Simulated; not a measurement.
Consider the redistribution: `C[NH][Al]([CH3])[F]` + `C[N](C)[Zn][Br]` → `C[NH][Al]([F])[Br]` + `[CH3][Zn][N](C)C`.

Program: an electronic-structure code. Geometries: PBE0-D4/def2-TZVP. ΔE: electronic, gas phase. CBS: MP2 limit from def2 TZ/QZ plus the TZ coupled-cluster correction, frozen cores. DFT in def2-TZVPP. For Br outer-core shells are correlated without core-valence functions, which leaves a few kJ/mol of doubt a bond. Scalar relativity is left out up to krypton. One conformer a species, not always the lowest.

CCSD(T)/CBS gives +0.07 eV.

Q: Another level gave +0.13 eV. Which?
A. PBE0-D4/def2-TZVPP
B. BLYP/def2-TZVPP
C. MP2/def2-TZVPP
D. BHLYP/def2-TZVPP

A: D. BHLYP 0.13, PBE0-D4 0.06, MP2/def2-TZVPP -0.06, BLYP 0.01 eV.

Q: What do rigid-rotor, harmonic-oscillator terms from PBE0-D4/def2-TZVP frequencies (298.15 K, 1 bar) make of the CCSD(T)/CBS value? (An estimate is asked.)

A: the program gave: ΔZPE = +0.01 eV, ΔH = +0.07 eV, ΔS = 8 J/(mol·K), ΔG = +0.05 eV. Modes under 50 cm⁻¹ make the entropy rough.

Largest T1 diagnostic among the species: 0.014.

From PBE to PBE0 (25 % exact exchange), in def2-TZVPP and without D4, ΔE moves by +0.06 eV. Leaving LDA and LC-ωPBE aside and taking each functional with its dispersion term where it has one, the values, not all of them listed here, spread over 0.14 eV, from revPBE-D4 to BHLYP-D4.

Wall times of runs on species here: PBE0-D4/def2-TZVP vibrational analysis (4 runs), 57 s to 6.3 min each. They ran on 2 to 4 threads of AMD EPYC 9R45 or virtual AMD Turin (where recorded), plus one NVIDIA H100 GPU for 2 of the runs. Some shared hosts and GPUs; development build.
